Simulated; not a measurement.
Values are calculated unless marked as measured or tabulated.
Correlation energies from several functionals, in hartree. Species: P [Ne] 3s2 3p3; Rg [Rn] 5f14 6d10 7s1; Cd+ [Kr] 4d10 5s1; Og [Rn] 5f14 6d10 7s2 7p6; Li2+ 1s1. Code: a radial shooting solver on a logarithmic mesh with Libxc functionals. Model: non-relativistic Kohn-Sham, LDA (Slater exchange, Perdew-Wang correlation), spin-polarised, spherical densities, point nucleus. Every spin shell is full or empty, so the densities are truly spherical. Functionals are evaluated on that one density, not self-consistently.

functional         P       Rg      Cd+       Og       Li2+
PW92         -1.1123  -12.087  -4.5067  -12.886  -0.034012
PZ           -1.1075  -12.103  -4.5042  -12.908  -0.034136
Wigner      -0.68870  -6.0215  -2.5032  -6.4051          0
Chachiyo     -1.0898  -11.967  -4.4466  -12.761  -0.033672
LYP         -0.56758  -6.1987  -2.3929  -6.5815          0
P86         -0.59461  -8.2103  -2.8390  -8.7833  0.0043872
AM05         -1.0065  -11.469  -4.1967  -12.236  -0.029701
OP (B88)    -0.54326  -6.1185  -2.3254  -6.4985          0
TPSS        -0.52887  -7.3415  -2.5089  -7.8512          0
revTPSS     -0.54387  -7.3920  -2.5387  -7.9058          0
SCAN        -0.52363  -7.4040  -2.5063  -7.9100          0
r2SCAN      -0.52834  -7.4024  -2.5202  -7.9142          0

Timing: 5 timed runs behind this took 0.08 to 0.46 s of wall time each (median 0.27 s), on one thread (processor not recorded).
